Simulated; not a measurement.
A nudged elastic band was laid between two geometries of CH₂O₃Si (7 atoms, charge 0, multiplicity 1).

These are results of an electronic-structure code, RKS B3LYP-D4/cc-pVDZ, not measurements.

```yaml
movable_images: 5
climbing_image: yes
spring: 5.0 eV/Å²
optimiser: quadratic models (default)
start_path: IDPP
force_threshold: 0.03 eV/Å
iteration_limit: 60
end_points: relaxed
```

Image 0:

```xyz
7
Properties=species:S:1:pos:R:3
O -1.435 -1.409 0.753
Si -0.210 -1.689 -0.358
C 0.360 0.260 -0.218
O -0.241 1.022 0.523
O 1.406 0.664 -0.963
H -1.423 -0.465 1.040
H 1.543 1.617 -0.777
```

Image 6:

```xyz
7
Properties=species:S:1:pos:R:3
O -1.333 -1.451 0.654
Si -0.054 -1.476 -0.420
C 0.273 0.518 -0.064
O -0.464 1.076 0.726
O 1.257 1.230 -0.662
H -1.427 -0.536 1.023
H 1.748 0.640 -1.257
```

Task: What changes between the two ends?

Result: No bond is made or broken. The dihedral Si2–C3–O5–H7 goes from 180 to 0°.

Task: Give the energies along the band, and the barrier.

Result: It converged. The highest image is number 3 of 0 to 6, 0.64 eV above the first end and 0.44 eV above the last; the last end lies 0.20 eV above the first. A vibrational analysis at the climbing image gives one clearly imaginary mode, 653i cm⁻¹: a first-order saddle point.

```csv
image,path coordinate (Å),energy (eV),dihedral Si2–C3–O5–H7 (°)
0,0.00,0.00,180
1,0.36,0.09,-156
2,0.72,0.42,-123
3,1.08,0.64,-91
4,1.41,0.50,-62
5,1.73,0.28,-28
6,2.06,0.20,0
```

Task: What is the geometry of the highest image?

Result: 
```xyz
7
Properties=species:S:1:pos:R:3
O -1.117 -1.565 0.943
Si 0.125 -1.612 -0.184
C 0.157 0.429 -0.284
O -0.610 1.068 0.403
O 0.972 1.061 -1.208
H -1.365 -0.633 1.143
H 1.838 1.252 -0.813
```

Task: What are the harmonic wavenumbers there?

Result: 653i, 96, 206, 321, 406, 424, 706, 787, 866, 991, 1042, 1142, 1752, 3522, 3761 cm⁻¹.

Run time: 3.4 min on 1 thread of Intel(R) Xeon(R) Processor @ 2.70GHz, with other jobs on the host, peak memory 0.17 GiB.
